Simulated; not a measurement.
Reactions of CH$_{4}$FGa, SMILES `[CH3][GaH][F]`.

Calculated with an electronic-structure code (gas phase, PBE0-D4/def2-TZVP geometries, no zero-point term in ΔE). CCSD(T)/CBS adds triple-zeta CCSD(T) − MP2 to the extrapolated MP2 energy (def2 sets, frozen cores). This one scheme is used for every species. DFT in def2-TZVPP. Elements past krypton have def2 core potentials. For Ga, Ge, Se, Sn outer-core shells are correlated without core-valence functions, which leaves a few kJ/mol of doubt a bond. Scalar relativity is left out up to krypton. Each species was taken in one conformer, which may not be the lowest.

| reaction | CCSD(T)/CBS(def2) (kcal/mol) |
| --- | --- |
| `[CH3][GaH][F]` + `O[SiH3]` → `[F][GaH][O][SiH3]` + CH₄ | -20.8 |
| `[CH3][GaH][F]` + `C[O][SnH]([SH])[Cl]` → `C[O][SnH]([Cl])[S]C` + `[F][GaH2]` | 14.1 |
| `[CH3][GaH][F]` + CH₃OH → `C[O][GaH][CH3]` + H–F | ? |
| `[CH3][GaH][F]` + `OCF` → `[CH3][GaH][O]CF` + H–F | ? |
| `[CH3][GaH][F]` + `[F][GeH3]` → `[CH3][GaH][GeH2][F]` + H–F | 15.8 |
| `[CH3][GaH][F]` + `O[SiH2]F` → `CO[SiH2]F` + `[F][GaH2]` | 24.2 |
| `[CH3][GaH][F]` + H₂Se → `[F][GaH][SeH]` + CH₄ | ? |
| `[CH3][GaH][F]` + `SS` → `[CH3][GaH][S]S` + H–F | -0.6 |
| `[CH3][GaH][F]` + H–F → `[F][GaH][F]` + CH₄ | -21.5 |
| `[CH3][GaH][F]` + H₂ → `[F][GaH2]` + CH₄ | -5.4 |

(1) Fill in the missing values. (An estimate is asked.)

Largest T1 diagnostic: 0.015, for `[F][GaH][F]`.

Answers

(1) Computed: `[CH3][GaH][F]` + CH₃OH → `C[O][GaH][CH3]` + H–F: +7.5 kcal/mol; `[CH3][GaH][F]` + `OCF` → `[CH3][GaH][O]CF` + H–F: +5.7 kcal/mol; `[CH3][GaH][F]` + H₂Se → `[F][GaH][SeH]` + CH₄: -27.5 kcal/mol.

Wall-clock times of runs on species here (2 to 13 atoms): PBE0-D4/def2-TZVPP single point (22 runs), 0.05 to 3.9 s each on 2 to 4 threads, plus one NVIDIA H100 GPU for one of the runs; PBE0-D4/def2-TZVP vibrational analysis (18 runs), 0.15 s to 2.4 min each on 2 to 4 threads, plus one NVIDIA H100 GPU for one of the runs. They ran on various AMD EPYC and Arm Neoverse processors (where recorded). Some hosts and some GPUs were shared, and the program was a development build.
